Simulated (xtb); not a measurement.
C3H7Si, charge +1, singlet, at a GFN2-xTB geometry (a state made from the parent by changing its charge). Base run: GFN1-xTB in xtb 6.7.1.

Geometry (Å):
```xyz
11

C      0.1101    -1.2440     0.5160
C      1.2199    -0.1883     0.2191
Si    -0.0907     1.0255    -0.4254
C     -1.1619    -0.4679     0.0531
H      0.0669    -1.5021     1.5699
H      0.2569    -2.1579    -0.0518
H      1.9626    -0.5250    -0.5039
H      1.7743     0.1250     1.1034
H     -0.2092     2.3643    -0.9807
H     -1.8891    -0.3051     0.8482
H     -1.7008    -0.9551    -0.7591
```
Charge +1, spin multiplicity 1.
All else is at xtb's defaults.
Base energy -11.44566 Eh.

Variants of this job, named by their change:

```
change                        ΔE vs base (kcal/mol)  SCF cycles
----------------------------  ---------------------  ----------
base                                          0.000          12
charge = 0; multiplicity = 2                 -234.3           9
charge = 2; multiplicity = 2                  462.5          13
charge = 1; multiplicity = 3                  100.1          14
charge = 2; multiplicity = 4                  569.3          15
charge = 1; multiplicity = 5                  224.2          10
charge = 3; multiplicity = 1                 1067.4          20
```

All states are at the same geometry, so the differences are vertical. In GFN-xTB differences between charges lack an empirical shift and aren't ionisation energies, and spin states lack spin polarisation.
